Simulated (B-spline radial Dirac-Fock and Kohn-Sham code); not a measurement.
## Relativistic shifts of the levels of Rn⁵²⁺

System: the Rn⁵²⁺ ion, [Ar] 3d10 4s2 4p4.

Both columns are ΔSCF binding energies of the configuration average from a radial atomic solver: non-relativistic Hartree-Fock with a point nucleus, and Dirac-Fock with a finite nucleus and the Coulomb interaction alone, averaged over the two j levels with weights 2j+1.

| shell | Hartree-Fock (eV) | Dirac-Fock (eV) | shift (eV) | shift (%) |
| --- | --- | --- | --- | --- |
| 1s | 90661.7 | 101867.2 | +11205.48 | +12.36 |
| 2s | 17912.8 | 20995.8 | +3083.01 | +17.21 |
| 3s | 6394.5 | 7227.3 | +832.84 | +13.02 |
| 3d | 5679.2 | 5681.0 | +1.79 | +0.03 |
| 4s | 3144.2 | 3440.3 | +296.12 | +9.42 |
| 4p | 3028.6 | 3156.3 | +127.65 | +4.21 |

Relativity binds 1s, 2s, 3s, 3d, 4s, 4p more strongly, among those listed most of all 2s in relative terms.

Values without a named source are computed, but for edge energies of neutral atoms, which are taken from tables.
